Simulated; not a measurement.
Born–Oppenheimer molecular dynamics of CH₆N₂OSn (11 atoms, charge 0, multiplicity 1). It starts at the highest image of a converged band, a first-order saddle point between two minima.

The calculation used an electronic-structure code, RKS LDA/def2-SVP.

```
ensemble                      : NVE (velocity Verlet)
time step                     : 0.5 fs
steps asked                   : 200
starting velocities drawn for : 300 K
seed                          : 3425
```

Frames 2.5 fs apart, positions in Å, forces in eV/Å.

Velocities at 60 fs (Å/ps):

```
N 1.36 6.06 7.74
C -1.89 -0.33 8.75
N -4.20 -7.54 3.87
Sn -0.60 2.04 -2.92
O 6.12 -7.51 2.97
H 7.00 -10.36 7.43
H -4.20 10.33 13.00
H -13.46 -45.51 6.75
H 0.96 2.49 -20.17
H 34.57 -79.53 27.24
H 11.08 25.88 -2.90
```

```xyz
11
Properties=species:S:1:pos:R:3:forces:R:3 time_fs=60 energy_less_start_eV=-0.643 T=854
N -0.236 0.707 1.289 -0.10 0.12 1.83
C 0.868 -0.020 1.068 0.59 1.14 1.02
N 0.977 -0.896 0.114 0.01 -0.37 -0.81
Sn 0.375 0.563 -1.863 -0.31 0.31 0.23
O -1.448 0.105 -0.847 -0.12 0.16 0.10
H -0.445 1.199 2.200 0.62 -0.49 -1.07
H -1.042 0.437 0.661 -0.36 0.28 -0.49
H 1.792 0.282 1.710 -0.98 -0.51 -0.77
H 0.010 -1.116 -0.230 -0.04 -0.13 0.31
H -0.448 -0.384 -3.133 0.21 -0.35 -0.36
H -2.285 0.096 -1.362 0.49 -0.17 0.03
11
Properties=species:S:1:pos:R:3:forces:R:3 time_fs=62.5 energy_less_start_eV=-0.735 T=932
N -0.232 0.722 1.311 0.12 -0.90 0.00
C 0.864 -0.019 1.091 -1.21 -0.48 -1.12
N 0.967 -0.915 0.123 -0.02 0.54 -0.30
Sn 0.373 0.568 -1.870 -0.28 -0.18 0.12
O -1.432 0.087 -0.839 0.16 0.28 0.32
H -0.412 1.166 2.199 0.20 0.47 0.62
H -1.060 0.472 0.679 0.14 0.30 -0.35
H 1.741 0.160 1.713 0.58 0.25 0.46
H 0.011 -1.113 -0.269 -0.06 -0.06 0.47
H -0.354 -0.591 -3.074 0.37 -0.03 -0.08
H -2.247 0.155 -1.370 0.01 -0.20 -0.14
11
Properties=species:S:1:pos:R:3:forces:R:3 time_fs=65 energy_less_start_eV=-0.672 T=879
N -0.229 0.733 1.334 0.03 -1.07 -0.62
C 0.854 -0.021 1.108 -1.62 -1.43 -2.11
N 0.956 -0.931 0.130 -0.01 1.21 0.09
Sn 0.371 0.573 -1.878 -0.21 -0.84 -0.03
O -1.417 0.069 -0.830 0.12 0.39 0.29
H -0.366 1.157 2.228 0.01 0.70 1.00
H -1.070 0.524 0.676 0.53 0.27 -0.10
H 1.719 0.051 1.740 0.99 0.55 0.91
H 0.008 -1.114 -0.281 -0.15 -0.05 0.42
H -0.238 -0.799 -3.019 0.48 0.46 0.23
H -2.206 0.202 -1.385 -0.16 -0.20 -0.08
11
Properties=species:S:1:pos:R:3:forces:R:3 time_fs=67.5 energy_less_start_eV=-0.623 T=836
N -0.225 0.741 1.355 -0.03 0.03 1.28
C 0.837 -0.029 1.117 0.46 -1.73 -0.76
N 0.946 -0.943 0.137 -0.09 1.49 0.19
Sn 0.369 0.578 -1.885 -0.07 -1.43 -0.07
O -1.401 0.053 -0.820 -0.28 0.59 -0.11
H -0.318 1.184 2.304 0.08 -0.25 -1.05
H -1.051 0.591 0.667 0.35 0.13 0.00
H 1.744 -0.027 1.812 -0.79 0.62 -0.39
H -0.004 -1.118 -0.269 -0.19 -0.07 0.24
H -0.094 -0.979 -2.951 0.45 0.89 0.38
H -2.173 0.237 -1.403 0.10 -0.26 0.28
11
Properties=species:S:1:pos:R:3:forces:R:3 time_fs=70 energy_less_start_eV=-0.551 T=775
N -0.221 0.748 1.381 0.39 -0.05 1.06
C 0.822 -0.046 1.121 1.10 -1.37 0.29
N 0.934 -0.949 0.145 -0.32 1.31 0.01
Sn 0.368 0.582 -1.892 0.14 -1.81 0.02
O -1.385 0.040 -0.811 -0.18 0.66 -0.20
H -0.267 1.202 2.327 -0.08 -0.25 -1.08
H -1.012 0.666 0.657 0.00 0.01 0.09
H 1.729 -0.067 1.866 -1.24 0.63 -0.91
H -0.026 -1.126 -0.241 -0.02 -0.03 0.08
H 0.076 -1.107 -2.861 0.31 1.13 0.37
H -2.136 0.257 -1.406 -0.10 -0.23 0.28
11
Properties=species:S:1:pos:R:3:forces:R:3 time_fs=72.5 energy_less_start_eV=-0.583 T=801
N -0.215 0.754 1.411 0.57 -1.34 -1.44
C 0.811 -0.069 1.126 -0.10 -0.31 0.44
N 0.922 -0.949 0.153 -0.44 0.71 -0.38
Sn 0.366 0.585 -1.899 0.34 -1.92 0.20
O -1.371 0.029 -0.802 0.16 0.60 -0.10
H -0.220 1.209 2.297 -0.17 0.78 0.95
H -0.972 0.742 0.654 -0.14 -0.08 0.28
H 1.649 -0.071 1.871 0.02 0.43 -0.16
H -0.050 -1.135 -0.209 0.16 0.07 -0.08
H 0.265 -1.169 -2.750 0.12 1.15 0.24
H -2.106 0.264 -1.395 -0.52 -0.10 0.05
11
Properties=species:S:1:pos:R:3:forces:R:3 time_fs=75 energy_less_start_eV=-0.533 T=759
N -0.207 0.755 1.435 0.27 -1.10 -1.21
C 0.800 -0.094 1.133 -1.42 0.80 0.21
N 0.908 -0.946 0.159 -0.26 0.03 -0.70
Sn 0.364 0.587 -1.906 0.49 -1.69 0.44
O -1.356 0.020 -0.794 -0.11 0.64 -0.43
H -0.182 1.256 2.309 -0.08 0.47 0.43
H -0.940 0.813 0.667 -0.23 -0.18 0.35
H 1.573 -0.050 1.870 1.62 0.17 0.96
H -0.065 -1.141 -0.182 0.08 0.10 -0.28
H 0.462 -1.163 -2.624 -0.07 0.89 0.00
H -2.104 0.264 -1.377 -0.29 -0.13 0.24
11
Properties=species:S:1:pos:R:3:forces:R:3 time_fs=77.5 energy_less_start_eV=-0.496 T=727
N -0.198 0.751 1.455 -0.15 0.30 0.61
C 0.783 -0.115 1.142 0.01 1.49 1.59
N 0.892 -0.942 0.162 -0.04 -0.35 -0.72
Sn 0.363 0.588 -1.913 0.51 -1.05 0.69
O -1.341 0.013 -0.787 -0.46 0.61 -0.75
H -0.150 1.327 2.341 -0.02 -0.73 -1.26
H -0.922 0.874 0.700 -0.30 -0.30 0.21
H 1.579 -0.019 1.913 0.66 -0.20 -0.11
H -0.076 -1.141 -0.172 -0.09 0.07 -0.39
H 0.654 -1.106 -2.499 -0.17 0.32 -0.28
H -2.119 0.257 -1.346 0.05 -0.17 0.42
11
Properties=species:S:1:pos:R:3:forces:R:3 time_fs=80 energy_less_start_eV=-0.394 T=640
N -0.190 0.749 1.476 -0.71 0.37 0.24
C 0.766 -0.129 1.159 1.61 1.45 1.98
N 0.877 -0.940 0.163 -0.08 -0.29 -0.26
Sn 0.362 0.589 -1.920 0.39 -0.25 0.85
O -1.329 0.009 -0.783 -0.27 0.37 -0.60
H -0.118 1.361 2.311 0.11 -0.45 -0.52
H -0.921 0.916 0.746 -0.20 -0.45 0.05
H 1.623 0.001 1.950 -0.57 -0.49 -1.13
H -0.092 -1.136 -0.183 0.00 0.12 -0.26
H 0.838 -1.030 -2.390 -0.14 -0.35 -0.52
H -2.134 0.240 -1.293 -0.15 -0.04 0.16
11
Properties=species:S:1:pos:R:3:forces:R:3 time_fs=82.5 energy_less_start_eV=-0.298 T=558
N -0.185 0.748 1.498 -1.22 -0.59 -1.06
C 0.756 -0.136 1.185 1.80 0.73 0.45
N 0.861 -0.939 0.162 -0.19 0.01 0.48
Sn 0.361 0.589 -1.926 0.30 0.16 0.82
O -1.317 0.006 -0.781 -0.20 0.17 -0.47
H -0.079 1.374 2.256 0.34 0.87 1.30
H -0.931 0.932 0.794 -0.08 -0.55 -0.10
H 1.640 -0.008 1.927 -0.57 -0.45 -0.83
H -0.107 -1.123 -0.210 0.18 0.19 0.00
H 1.013 -0.973 -2.312 -0.13 -0.59 -0.57
H -2.157 0.221 -1.229 -0.24 0.06 -0.03
11
Properties=species:S:1:pos:R:3:forces:R:3 time_fs=85 energy_less_start_eV=-0.255 T=519
N -0.185 0.745 1.517 -0.84 0.47 0.65
C 0.755 -0.139 1.212 0.47 -0.09 -1.96
N 0.844 -0.939 0.164 0.01 0.28 1.11
Sn 0.360 0.590 -1.932 0.46 0.02 0.65
O -1.306 0.004 -0.782 -0.73 0.15 -0.56
H -0.022 1.426 2.261 0.03 -0.09 0.11
H -0.947 0.915 0.837 -0.11 -0.47 -0.26
H 1.630 -0.042 1.860 0.72 -0.14 0.51
H -0.113 -1.101 -0.237 0.08 0.15 0.18
H 1.180 -0.948 -2.267 -0.33 -0.28 -0.47
H -2.191 0.205 -1.166 0.24 0.00 0.04
11
Properties=species:S:1:pos:R:3:forces:R:3 time_fs=87.5 energy_less_start_eV=-0.107 T=393
N -0.188 0.744 1.539 -0.10 1.14 1.75
C 0.757 -0.142 1.231 -0.13 -0.29 -2.81
N 0.827 -0.936 0.170 0.34 0.35 1.36
Sn 0.359 0.590 -1.937 0.75 -0.25 0.46
O -1.297 0.003 -0.784 -0.91 0.10 -0.43
H 0.035 1.473 2.276 -0.48 -1.04 -0.96
H -0.969 0.871 0.864 0.04 -0.29 -0.17
H 1.658 -0.084 1.819 0.97 0.11 0.98
H -0.115 -1.069 -0.254 -0.20 0.02 0.23
H 1.326 -0.940 -2.249 -0.63 0.13 -0.34
H -2.213 0.189 -1.101 0.34 0.02 -0.07
```

Of the whole run (100 fs, mean temperature of the second half 628 K): The conserved energy stayed within 0.19 meV per atom of its start (net change 0.04 meV per atom), so the integration is sound. The kinetic energy rose, since the run started high on the potential surface and went downhill. It ends in pieces (CH4N2 + H2OSn), so much of that is their flight and rotation, not heat. A run of 0.1 ps of so small a system gives no equilibrium averages. The orbitals stay closed-shell, which can raise the energy where a bond breaks towards radicals; this wasn't checked here.

The run took 2.3 min on 2 threads of Intel(R) Xeon(R) 6975P-C (Granite Rapids) (shared host), peak memory 0.19 GiB.
